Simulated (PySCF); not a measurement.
Compound: 4-methylbenzylamine, C8H11N.
SMILES with atom numbers: `[CH3:1][c:2]1[cH:3][cH:4][c:5]([CH2:6][NH2:7])[cH:8][cH:9]1` (hydrogens: H10, H11, H12 on C1; H13 on C3; H14 on C4; H15, H16 on C6; H17, H18 on N7; H19 on C8; H20 on C9)

Cartesian coordinates in Å at the PBE0-D3(BJ)/def2-SVP level; atoms count from 1:
```xyz
20
C8H11N angstrom
C      3.2554    0.4848    0.3417
C      1.7935    0.2361    0.1042
C      1.1254    0.8104   -0.9837
C     -0.2222    0.5510   -1.2204
C     -0.9563   -0.2907   -0.3776
C     -2.4375   -0.5080   -0.5840
N     -3.3029    0.4463    0.0918
C     -0.2890   -0.8648    0.7096
C      1.0585   -0.6058    0.9469
H      3.5608    1.4762   -0.0228
H      3.5077    0.4208    1.4101
H      3.8743   -0.2612   -0.1847
H      1.6738    1.4715   -1.6607
H     -0.7159    1.0106   -2.0822
H     -2.6648   -0.4765   -1.6620
H     -2.7095   -1.5208   -0.2444
H     -3.1080    0.4317    1.0920
H     -3.0697    1.3904   -0.2129
H     -0.8358   -1.5316    1.3836
H      1.5537   -1.0701    1.8044
```

Level of theory: PySCF 2.14.0, PBE0-D3(BJ)/def2-SVP geometry optimisation, gas phase.

Masses are those of the commonest isotopes; rigid-rotor values at the optimised geometry. The values belong to one conformer with, in the numbering `[CH3:1][c:2]1[cH:3][cH:4][c:5]([CH2:6][NH2:7])[cH:8][cH:9]1`, C4–C5–C6–N7 -88°, C5–C6–N7–H -57° and 58°.

**Question.** Give the principal moments of inertia and the rotational constants in GHz.

**Answer.** Ia = 114.58, Ib = 539.44, Ic = 608.72 u·Å²; 505379 MHz·u·Å²/I gives 4411, 936.9 and 830.2 MHz, that is A = 4.4106, B = 0.9369, C = 0.8302 GHz.

**Question.** What kind of rotor is it?

**Answer.** A near-prolate asymmetric top: κ = (2 × 936.9 − 4411 − 830.2)/(4411 − 830.2) = -0.94.

**Question.** Is it planar, by Δ = Ic − Ia − Ib?

**Answer.** Not planar: Δ = Ic − Ia − Ib = -45.29 u·Å². For a rigid frame Δ = −2 Σ m c², so Σ m c² = 22.65 u·Å² lies off the ab plane: 7.91 from hydrogen and 14.74 from heavier atoms. The atom farthest from that plane is 1.32 Å away.

**Question.** Give the other two planar moments, Paa and Pbb, and the rms extents of the mass along the axes.

**Answer.** Paa = Σ m a² = (Ib + Ic − Ia)/2 = 516.79 and Pbb = Σ m b² = (Ia + Ic − Ib)/2 = 91.94 u·Å². With the mass M = 121.09 u, the rms extents √(P/M) along a, b and c are 2.07, 0.87, 0.43 Å.

**Question.** Predict some low-J microwave lines.

**Answer.** The dipole components are |μa| = 1.55 D, |μb| = 0.00 D, |μc| = 0.45 D; the mirror of this Cs structure is the ac plane, so μb vanishes by symmetry and there are no b-type lines. Intensities carry the squares of the components, which stand as 1.00 : 0.09 (a : c). Some lines, for components of 0.1 D or more:

| type | branch | J(Ka,Kc) | MHz | lower level (cm⁻¹) |
| --- | --- | --- | --- | --- |
| a | Q | 2(1,1) ← 2(1,2) | 320 | 0.289 |
| c | Q | 3(1,3) ← 3(0,3) | 3218 | 0.353 |
| a | R | 2(1,2) ← 1(1,1) | 3428 | 0.175 |
| a | R | 2(0,2) ← 1(0,1) | 3532 | 0.059 |
| a | R | 3(0,3) ← 2(0,2) | 5292 | 0.177 |
| a | R | 3(2,2) ← 2(2,1) | 5301 | 0.647 |
| a | R | 3(1,2) ← 2(1,1) | 5460 | 0.300 |
| c | R | 3(1,2) ← 2(0,2) | 9149 | 0.177 |
| c | Q | 3(2,2) ← 3(1,2) | 10263 | 0.482 |
| c | Q | 2(2,1) ← 2(1,1) | 10421 | 0.300 |
| c | R | 2(2,0) ← 1(1,0) | 14064 | 0.178 |
| c | R | 2(2,1) ← 1(1,1) | 14169 | 0.175 |
| c | R | 3(2,1) ← 2(1,1) | 15734 | 0.300 |
| c | R | 3(2,2) ← 2(1,2) | 16042 | 0.289 |
| c | R | 3(3,0) ← 2(2,0) | 22935 | 0.648 |
| c | R | 3(3,1) ← 2(2,1) | 22938 | 0.647 |

**Question.** Estimate the classical rotational partition function at 10 K, 50 K and 200 K.

**Answer.** Point group Cs, symmetry number σ = 1; q = (√π/σ)·√((kT/h)³/(ABC)), k/h = 20836.6 MHz/K: 2880 at 10 K, 32200 at 50 K, 257000 at 200 K.

Stationary, but not proved a minimum. These are rigid-rotor constants of the computed structure; measured ground-state constants (B0) also hold zero-point vibration. A rigid rotor knows nothing of inversion at nitrogen or internal rotation, which can split or shift real lines. Quadrupole hyperfine structure (14N) is left out.

Time: 66 s wall. Hardware: one thread of an Arm Neoverse V1, no GPU, shared host. These figures are those of the optimisation.
